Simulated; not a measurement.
Reaction (substitution at a C–Te bond): `N=C[Te][SiH3]` + `NBCl` → `N=CNBCl` + `[SiH3][TeH]`

Computed with an electronic-structure code on PBE0-D4/def2-TZVP structures; ΔE is electronic, products minus reactants. CCSD(T)/CBS adds triple-zeta CCSD(T) − MP2 to the extrapolated MP2 energy (def2 sets, frozen cores). DFT in def2-TZVPP. B3LYP here is the variant with VWN-RPA as its local correlation; programs differ in this. Elements past krypton have def2 core potentials. For Te outer-core shells are correlated without core-valence functions, which leaves a few kJ/mol of doubt a bond. Each species was taken in one conformer, which may not be the lowest.

`N=C[Te][SiH3]`:

Cartesian coordinates in Å:
```
N -0.964 -1.774 -0.090
C -1.602 -0.820 0.412
Te -1.084 1.244 0.669
Si 1.236 0.997 -0.201
H -0.040 -1.530 -0.443
H -2.606 -1.002 0.803
H 1.209 0.219 -1.469
H 1.735 2.370 -0.450
H 2.115 0.296 0.769
```

`NBCl`:

Cartesian coordinates in Å:
```
N -0.042 -0.762 0.058
B 0.187 0.598 -0.053
Cl -1.180 1.718 -0.065
H 0.707 -1.432 0.068
H -0.963 -1.160 0.135
H 1.290 1.037 -0.143
```

`N=CNBCl`:

Cartesian coordinates in Å:
```
N 1.413 -0.859 0.416
C 0.321 -0.960 -0.205
N -0.610 0.067 -0.299
B -0.640 1.386 0.202
Cl 0.620 2.113 1.158
H 1.933 -1.729 0.352
H -0.009 -1.861 -0.735
H -1.423 -0.195 -0.834
H -1.605 2.038 -0.056
```

`[SiH3][TeH]`:

Z-matrix (Å, degrees):
```
Si
Te 1 2.494
H 1 1.484 2 111.4
H 1 1.484 2 111.4 3 122.4
H 1 1.484 2 104.9 3 -118.8
H 2 1.658 1 91.7 3 -60.9
```

Is it downhill or uphill in electronic energy at CCSD(T)/CBS, and by how much? (Best estimate.)

The calculation gave: Uphill: ΔE = +0.15 eV.

What do these levels give: r2SCAN-D4, B3LYP-D4, r2SCAN, MP2/def2-TZVPP, HF/def2-QZVPP, MP2/CBS(def2)? (Estimate.)

The calculation gave: r2SCAN-D4 0.14, B3LYP-D4 0.11, r2SCAN 0.14, MP2/def2-TZVPP 0.15, HF/def2-QZVPP -0.13, MP2/CBS(def2) 0.20 eV.

Largest T1 diagnostic among the species: 0.014.

In def2-TZVPP, CCSD(T) changes the Hartree–Fock value by +0.24 eV (the triples alone add +0.05 eV) and MP2 changes it by +0.28 eV. From PBE to PBE0 (25 % exact exchange), in def2-TZVPP and without D4, ΔE moves by −0.10 eV.

Wall times of runs on species here (6 to 9 atoms): PBE0-D4/def2-TZVPP single point (4 runs), 1.9 to 4.1 s each on 2 to 4 threads; B3LYP-D4/def2-TZVPP single point (4 runs), 2.8 to 6.5 s each on 2 to 4 threads; r2SCAN-D4/def2-TZVPP single point (4 runs), 3.5 to 7 s each on 2 to 4 threads; PBE0-D4/def2-TZVP relaxation (4 runs), 12 to 52 s each on 2 to 4 threads; CCSD(T)/def2-TZVPP single point (4 runs), 26 s to 2.7 min each on 2 to 4 threads; PBE0-D4/def2-TZVP vibrational analysis (3 runs), 53 s to 3 min each on 2 threads. They ran on Arm Neoverse V1 or Arm Neoverse V2 (where recorded). Some hosts were shared with other jobs. The program was a development build.
